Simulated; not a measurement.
Species: At I. Configuration: [Xe] 4f14 5d9.5 6s2 6p5.5 (fractional occupations, a model configuration). Method: Dirac Kohn-Sham, PBEsol, spin-unpolarised, spherical densities, finite nucleus; open shells fill j = l - 1/2 first; Fermi nuclear charge, rms radius 5.5391 fm; computed with a radial shooting solver on a logarithmic mesh with Libxc functionals.

Radial electron density D(r) = 4 pi r^2 rho(r):

r (bohr),D(r) (e/bohr)
0.003176,64.54
0.003697,74.99
0.004304,85.88
0.005011,96.75
0.005833,107.0
0.006791,115.8
0.007905,122.4
0.009203,126.1
0.0108,126.6
0.01257,123.9
0.01464,119.2
0.01704,114.4
0.01984,111.9
0.02309,113.9
0.02688,121.7
0.0313,134.3
0.03644,148.4
0.04242,158.8
0.04938,160.7
0.05749,152.9
0.06692,139.7
0.07853,129.3
0.09143,130.5
0.1064,141.6
0.1239,152.3
0.1442,149.5
0.1679,129.6
0.1955,104.0
0.2276,89.77
0.2649,93.41
0.3084,103.5
0.3591,103.0
0.418,85.97
0.4866,61.66
0.5711,41.93
0.6648,33.08
0.774,29.38
0.901,25.37
1.049,19.62
1.221,13.80
1.422,9.524
1.655,6.975
1.927,5.417
2.243,4.166
2.611,2.975
3.04,1.903
3.567,1.032
4.153,0.4976
4.835,0.2057
5.628,0.07225
6.552,0.02105
7.628,0.004905
8.88,0.0008823

D(r) has 4 maxima, at r = 0.0101, 0.0471, 0.131, 0.331 bohr, and minima at 0.0202, 0.0837, 0.237 bohr, inside which lie 2.04, 11.02, 30.14 electrons.

Run time: the calculation behind this took 0.18 s of wall time on one thread (processor not recorded).
